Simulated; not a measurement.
Z-matrix (Å, degrees):
```
N
H 1 1.0317
Ga 1 1.9435 2 109.23
H 3 1.5739 1 119.35 2 -43.31
N 3 1.9435 4 119.35 1 131.32
H 5 1.0317 3 109.23 4 43.31
Ga 1 1.9435 2 109.23 3 132.21
H 7 1.5739 1 119.36 2 43.30
Ga 5 1.9435 6 109.23 3 -132.21
H 9 1.5739 5 119.35 6 -43.30
N 7 1.9435 8 119.35 1 -131.33
H 11 1.0317 7 109.24 8 -43.29
Ga 5 2.0834 6 101.08 9 -113.89
H 13 1.5890 5 104.68 6 64.90
H 13 1.5890 14 122.31 5 118.41
N 13 1.9931 14 111.25 15 134.95
H 16 1.0346 13 103.80 14 -70.05
Ga 16 1.9931 17 103.80 13 120.02
H 18 1.5890 16 111.25 17 70.05
H 18 1.5890 19 122.31 1 -118.40
Ga 16 1.9931 17 103.79 18 119.99
H 21 1.5890 16 111.26 17 -70.02
H 21 1.5890 22 122.31 11 118.42
N 7 2.0964 8 102.73 11 -114.33
H 24 1.0317 7 106.39 8 -54.83
H 24 1.0317 25 103.28 7 -111.81
Ga 24 1.9752 25 110.03 26 -117.43
H 27 1.5795 24 115.31 25 56.58
N 27 1.9752 28 115.31 24 -120.00
H 29 1.0317 27 110.03 28 -56.57
H 29 1.0317 30 103.28 27 -117.43
N 27 1.9752 28 115.31 24 120.00
H 32 1.0317 27 110.02 28 -56.57
H 32 1.0317 33 103.28 27 -117.42
```
Charge 0, multiplicity 1.

Task: What is the computed dipole moment, LUMO, total energy, HOMO–LUMO gap, HOMO and vertical ionisation energy (Delta-SCF) (PBE-D3(BJ)/def2-SVP)?

Result: 
```json
{
 "dipole_moment": "12.31 D",
 "LUMO": "-1.32 eV",
 "total_energy": "-13865.1699 Ha",
 "HOMO–LUMO gap": "4.17 eV",
 "HOMO": "-5.49 eV",
 "vertical ionisation energy (Delta-SCF)": "7.58 eV"
}
```
